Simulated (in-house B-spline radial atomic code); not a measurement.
Response and correlation of Cf20+

Closed shell [Xe] 4f14 5d10. Computed with a B-spline radial code for spherical atoms: Dirac-Hartree-Fock, relativistic RPA (time-dependent Dirac-Hartree-Fock) for the response and second-order many-body perturbation theory for correlation, no-pair Dirac-Coulomb Hamiltonian, finite nucleus.

```json
{"multipole (bohr³, bohr⁵, bohr⁷)": "dipole", "uncoupled": "0.4226", "coupled RPA": "0.34369"}
{"multipole (bohr³, bohr⁵, bohr⁷)": "quadrupole", "uncoupled": "0.18253", "coupled RPA": "0.19008"}
{"multipole (bohr³, bohr⁵, bohr⁷)": "octupole", "uncoupled": "0.14992", "coupled RPA": "?"}
```

Problem. What is the coupled octupole polarisability?

Solution. 0.16363 atomic units, +9 % against the uncoupled value.

Problem. Which subshells carry the dipole polarisability?

Solution. 5d5/2 57.8 %, 5d3/2 35.7 %, 5p3/2 3.3 %.

Problem. What does the dipole shielding factor come to?

Solution. The dipole shielding factor is 0.797, against the exact N/Z = 78/98 = 0.796 of the non-relativistic theorem.

Dipole polarisability at imaginary frequency:

| u (Eh) | α(iu) (bohr³) |
| --- | --- |
| 0 | 0.3437 |
| 1.92 | 0.3182 |
| 4.81 | 0.2316 |
| 9.62 | 0.125 |
| 14.4 | 0.07654 |
| 19.2 | 0.05253 |
| 28.9 | 0.03024 |
| 38.5 | 0.02026 |
| 48.1 | 0.01467 |
| 67.4 | 0.008788 |
| 96.2 | 0.00496 |
| 144 | 0.002508 |
| 192 | 0.001516 |
| 289 | 0.0007258 |
| 481 | 0.0002813 |
| 962 | 7.42e-05 |

Problem. What dispersion coefficients follow for two such ions (the dispersion part alone)?

Solution. C6 = (3/π)∫α(iu)²du = 0.6489 hartree·bohr⁶ and C8 = 1.972 hartree·bohr⁸.

Lowest J = 1 odd-parity excitations:

```csv
energy (eV),oscillator strength,leading channel,weight
133.24,0.00331,5d5/2 → f5/2,0.868
144.44,0.372,5d5/2 → f7/2,0.479
167.59,0.268,5d3/2 → p1/2,0.825
174.74,9.26,5d3/2 → f5/2,0.466
183.76,2.49,5d5/2 → p3/2,0.964
198.2,0.145,5d3/2 → p3/2,0.986
263.73,1.01,5p3/2 → s1/2,0.993
293.81,1.76e-06,5d5/2 → f5/2,0.893
```

Second-order correlation energy by the highest angular momentum of the excited pair (hartree): s -0.04336, p -0.3109, d -0.7782, f -1.712, g -1.602, h -0.5827, i -0.2705, k -0.1366.

Problem. What is the second-order correlation energy at the partial-wave limit?

Solution. The listed waves sum to -5.4366 hartree; extrapolating the increments as (l + 1/2)⁻⁴ gives -5.7159 hartree, -1.99 eV per electron.

The calculation behind this took 33 s of wall time on one thread (processor not recorded).
